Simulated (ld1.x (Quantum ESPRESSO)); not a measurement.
**einsteinium (Es): ultrasoft pseudisation with LDA (PZ), fully relativistic reference atom.**

- Element: einsteinium (Es)
- Generator: ld1.x (Quantum ESPRESSO) 7.5
- Type: ultrasoft
- Functional: LDA (PZ)
- Relativity: fully relativistic
- Frozen core: [Xe] 4f14 5d10
- Valence charge: 21
- Reference configuration: 5f11 6s2 6p6 6d0 7s2 7p0
- Partial waves: 6s (bound): rcut 1.65, rcutus 1.80 bohr; 7s (bound): rcut 1.65, rcutus 1.80 bohr; 6p (bound): rcut 2.60, rcutus 3.20 bohr; 7p (bound, empty): rcut 2.60, rcutus 3.20 bohr; 6d (bound, empty): rcut 3.35, rcutus 4.45 bohr; 6d channel at 1.6 Ry: rcut 3.35, rcutus 4.45 bohr; 5f (bound): rcut 0.90, rcutus 1.05 bohr; 5f channel at 0.05 Ry: rcut 0.90, rcutus 1.05 bohr
- Local potential: all-electron potential smoothed inside 1.60 bohr (lloc = -1)
- Core correction: a·sin(br)/r model core inside 1.10 bohr
- Augmentation charge: PSQ, radius 0.90 bohr

Open shells are filled in proportion to 2j + 1 (rel_dist='average').

All-electron outer shells of the reference configuration (LDA (PZ), scalar-relativistic, ld1.x):

```csv
shell,level (eV),outermost node (bohr),outermost maximum (bohr)
5p,-272.09,0.36,0.62
5d,-131.49,0.38,0.69
6s,-58.44,0.67,1.15
6p,-24.74,0.77,1.43
5f,-4.69,0.38,0.84
7s,-4.22,1.53,3.21
7p,-0.91,2.02,4.98
6d,-0.81,0.93,2.41
```

Question: Does the generator finish with these settings?

Answer: Yes, a potential is produced.

Question: Is the overlap operator S = 1 + Σ q|β⟩⟨β| positive definite (Bessel basis up to 400 Ry)?

Answer: No: its lowest eigenvalue is -0.606, in the p3/2 channel, so the generalised eigenproblem breaks down once the basis is large enough.

Its largest configuration-test error is -20 meV (5f11 6s2 6p6 6d0 7s0 7p0). Test run stopped at test 3 of 7 (negative rho).

A Bessel basis up to 400 Ry misses an occupied level by 0.03 Ry, so cutoffs and ghosts were not judged. Its overlap operator is not positive definite in a basis up to 400 Ry (lowest eigenvalue p3/2 -0.61), so the file is unfit for use: the generalised eigenproblem breaks down once the basis is large enough, and its test numbers describe a broken file.

Cost: the calculation behind this took 3 s of wall time on one thread (processor not recorded).
